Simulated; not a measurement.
# Energy profile

The step: BCl₃ ([Cl][B]([Cl])[Cl]) + H₂O₂ ([OH][OH]) → BHCl₂O₂ ([OH][O][B]([Cl])[Cl]) + HCl; bonds formed: Cl2–H5; dative contacts that become bonds: B1–O6; bonds broken: B1–Cl2, H5–O6 (atoms numbered as in the saddle structure below).

B1  (-0.400, -0.542, -0.359)
Cl2  (1.149, 0.306, -1.677)
Cl3  (-0.489, -2.252, -0.720)
Cl4  (-1.854, 0.464, -0.447)
H5  (1.307, 0.087, -0.201)
O6  (0.531, -0.260, 0.768)
O7  (0.318, 0.958, 1.476)
H8  (-0.562, 1.240, 1.160)
(Å)

Electronic energies by CCSD(T) at an estimated basis limit (MP2 extrapolated from triple and quadruple zeta, plus CCSD(T) − MP2 in triple zeta), on PBE0-D4/def2-TZVP structures; BH₂Cl₃O₂, closed shell; no counterpoise correction. Computed with an electronic-structure code (basis: def2-TZVPP and def2-QZVPP); correlated methods freeze the cores. Extrapolation: Hartree–Fock as exp(−7.88 √X), correlation as X^−2.97.

Problem. Give the profile in eV, counted from the separated reactants. (To be estimated.)

Solution. Computed:
| point | eV |
| --- | --- |
| separated: BCl₃ (linked as [Cl][B]([Cl])[Cl]; B1, Cl2, Cl3, Cl4; singlet) + H₂O₂ (linked as [OH][OH]; H5, O6, O7, H8; singlet) | 0.000 |
| start structure | -0.373 |
| saddle | 0.653 |
| end structure | -0.517 |
| separated: BHCl₂O₂ (linked as [OH][O][B]([Cl])[Cl]; B1, Cl3, Cl4, O6, O7, H8; singlet) + HCl (Cl2, H5; singlet) | -0.357 |

The T1 diagnostic stays at or below 0.014.

For scale, one of the runs: CCSD(T)/def2-TZVPP, 247 basis functions, launched by `dft run in.yaml --threads 8 --pin off --events-out ev --progress --plain --max-ram 19148MiB`. Time: 120 s of wall clock on 8 CPU threads of an Arm Neoverse V1; the host was shared. Peak host memory: 5.1 GiB.
